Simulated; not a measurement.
The numbers below are computed, except where a source is named.
Neutral flerovium, 114 electrons, occupied as [Rn] 5f14 6d10 7s2 7p2 (a chosen configuration; the ground configuration is not known). Code: a radial shooting solver on a logarithmic mesh with Libxc functionals. Model: scalar-relativistic Kohn-Sham, exchange-only r2SCAN, spin-polarised, spherical densities, finite nucleus; open shells are filled with parallel spins first (spin-orbit coupling, left out, can overturn this in heavy ions); meta-GGA in the generalised Kohn-Sham scheme; Fermi nuclear charge, rms radius 6.1 fm (estimated from 0.836 A^(1/3) + 0.57 fm).

Unscreened Slater integrals over Kohn-Sham orbitals (eV). They are taken over the spin-up orbitals.

\begin{tabular}{lr}
integral & value \\ \hline
F0(7p,7p) & 6.7815 \\
F2(7p,7p) & 3.5780 \\
F0(7p,7s) & 8.0800 \\
G1(7p,7s) & 3.6581 \\
F0(7p,6d) & 8.5139 \\
F2(7p,6d) & 2.6105 \\
G1(7p,6d) & 1.1733 \\
G3(7p,6d) & 0.90612 \\
F0(7p,6p) & 8.7567 \\
F2(7p,6p) & 1.7660 \\
G0(7p,6p) & 0.24829 \\
G2(7p,6p) & 0.34289 \\
F0(7s,7s) & 11.067 \\
F0(7s,6d) & 12.618 \\
G2(7s,6d) & 4.1956 \\
F0(7s,6p) & 13.510 \\
G1(7s,6p) & 1.5672 \\
F0(6d,6d) & 15.806 \\
F2(6d,6d) & 8.3770 \\
F4(6d,6d) & 5.6203 \\
F0(6d,6p) & 18.073 \\
F2(6d,6p) & 8.9462 \\
G1(6d,6p) & 10.133 \\
G3(6d,6p) & 6.3974 \\
F0(6p,6p) & 22.023 \\
F2(6p,6p) & 12.070 \\
\end{tabular}

Derived for the open shells (J is the average intra-shell exchange parameter used in DFT+U). 7p: J = F2/5 = 0.7156 eV.

Run time: the calculation behind this took 0.42 s of wall time on one thread (processor not recorded).
